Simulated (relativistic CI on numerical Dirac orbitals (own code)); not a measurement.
**Hs⁸⁷⁺: q coefficients and field-shift factors**

Calculated at this level of theory: Dirac-Coulomb-Breit CI, orbitals from a KLI potential per configuration, derivatives by finite differences, unscaled Slater integrals, QED left out (own radial code, finite nucleus).

Configuration list (outside the closed core [Ne]): 3s2 3p6 3d3, 3s2 3p5 3d4, 3s 3p6 3d4, 3p6 3d5, 3s2 3p6 3d2 4s, 3s2 3p6 3d2 4p, 3s2 3p6 3d2 4d, 3s2 3p5 3d3 4s. Levels of other configurations are missing.

With x = (α/α₀)² − 1 an excitation energy changes as ω = ω₀ + qx; K = 2q/ω₀ is the relative enhancement. Terms are leading LS components, so labels can repeat. The field-shift factor is F = δν/δ⟨r²⟩ for the transition from the lowest level.

Lowest level 3s2 3p6 3d3 2D_3/2.

| Level | ω₀ (cm⁻¹) | q (cm⁻¹) | F (GHz/fm²) |
| --- | --- | --- | --- |
| 3s2 3p6 3d3 4F_5/2 | 3352424 | 3.634e+06 | 731 |
| 3s2 3p6 3d3 4P_3/2 | 3431548 | 3.64e+06 | 733 |
| 3s2 3p6 3d3 2H_9/2 | 3448449 | 3.584e+06 | 733 |
| 3s2 3p6 3d3 2G_7/2 | 3474595 | 3.605e+06 | 732 |
| 3s2 3p6 3d3 4P_1/2 | 3501629 | 3.632e+06 | 731 |
| 3s2 3p6 3d3 2D_5/2 | 3845114 | 3.665e+06 | 750 |
| 3s2 3p5 3d4 2P°_3/2 | 3922422 | 510300 | 597 |
| 3s2 3p6 3d3 4F_7/2 | 6809781 | 7.268e+06 | 1470 |
| 3s2 3p6 3d3 4F_9/2 | 6864251 | 7.246e+06 | 1470 |
| 3s2 3p6 3d3 4P_3/2 | 6960250 | 7.294e+06 | 1470 |
| 3s2 3p6 3d3 2H_11/2 | 6968303 | 7.22e+06 | 1470 |
| 3s2 3p6 3d3 2P_1/2 | 6996725 | 7.286e+06 | 1470 |
| 3s2 3p6 3d3 4P_5/2 | 6997270 | 7.28e+06 | 1460 |
| 3s2 3p6 3d3 2F_7/2 | 7111254 | 7.256e+06 | 1470 |
| 3s2 3p6 3d3 2F_5/2 | 7141697 | 7.288e+06 | 1470 |
| 3s2 3p5 3d4 4D°_5/2 | 7187402 | 4.128e+06 | 1320 |
| 3s2 3p5 3d4 4P°_1/2 | 7287132 | 4.126e+06 | 1320 |
| 3s2 3p5 3d4 2D°_3/2 | 7294675 | 4.125e+06 | 1330 |
| 3s2 3p5 3d4 4F°_9/2 | 7300813 | 4.082e+06 | 1330 |
| 3s2 3p5 3d4 2F°_7/2 | 7314619 | 4.094e+06 | 1330 |
| 3s2 3p5 3d4 2H°_11/2 | 7324444 | 4.044e+06 | 1320 |
| 3s2 3p5 3d4 2F°_7/2 | 7398533 | 4.099e+06 | 1330 |
| 3s2 3p6 3d3 2D_3/2 | 7431636 | 7.311e+06 | 1490 |

At this charge energies of transitions that change n are usually good to better than 1 %, and those within a shell (Δn = 0) to a few per cent.

Problem. Which transition from the lowest level has the largest |K|?

Solution. 3s2 3p6 3d3 4F_5/2 at 3352424 cm⁻¹, K = 2.17.
